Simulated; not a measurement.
Question: Species: Sg II. Configuration: [Rn] 5f13 6d4 7s2 (not the ground configuration). All-electron calculation, scalar-relativistic Kohn-Sham, r2SCAN, spin-polarised, spherical densities, finite nucleus; open shells are filled with parallel spins first (spin-orbit coupling, left out, can overturn this in heavy ions); meta-GGA in the generalised Kohn-Sham scheme; Fermi nuclear charge, rms radius 5.97 fm (estimated from 0.836 A^(1/3) + 0.57 fm). Program: a radial shooting solver on a logarithmic mesh with Libxc functionals. Some entries of the table are withheld. Estimate them.

orbital,occ.,eigenvalue (eV),r(max) (bohr),<1/r> (bohr^-1)
1s down,1,-165886.6,0.006074,163.2
1s up,1,-165886.6,0.006074,163.2
2s up,1,-32937.31,0.03812,38.58
2s down,1,-32937.15,0.03812,38.59
2p up,3,-25672.76,0.03432,29.10
2p down,3,-25672.62,0.03432,29.10
3s up,1,-8714.057,0.1093,13.95
3s down,1,-8713.747,0.1093,13.95
3p up,3,-6753.270,0.1160,11.36
3p down,3,-6752.922,0.1160,11.36
3d up,5,-5415.323,0.09582,10.31
3d down,5,-5414.984,0.09582,10.31
4s up,1,-2425.755,0.2424,6.107
4s down,1,-2425.529,0.2424,6.106
4p up,3,-1788.105,0.2664,5.124
4p down,3,-1787.971,0.2664,5.123
4d up,5,-1275.844,0.2690,4.601
4d down,5,-1275.652,0.2690,4.601
4f up,7,-779.3649,0.2286,4.249
4f down,7,-779.0260,0.2286,4.249
5s up,1,-602.2032,0.4887,2.847
5s down,1,-601.1698,0.4885,2.849
5p up,3,-395.2027,0.5519,2.384
5p down,3,-393.9932,0.5518,2.384
5d up,5,-213.4976,0.6097,2.026
5d down,5,-212.2355,0.6096,2.026
6s up,1,-106.3588,0.9966,1.251
6s down,1,-104.6398,0.9942,1.261
6p up,3,-54.6285,1.209,0.9622
6p down,3,-51.8194,1.200,0.9776
5f up,7,-45.8312,0.6982,1.544
5f down,6,-44.3376,0.6979,1.551
7s up,1,-15.8580,(1),(2)
6d up,4,-14.4485,1.645,0.6309
7s down,1,-13.5193,(3),(4)
6d down,0,-11.0839,1.637,0.6145

Answer: 
(1) 7s up r(max) (bohr): 2.365
(2) 7s up <1/r> (bohr^-1): 0.4778
(3) 7s down r(max) (bohr): 2.479
(4) 7s down <1/r> (bohr^-1): 0.4397

Timing: the calculation behind this took 0.54 s of wall time on one thread (processor not recorded).
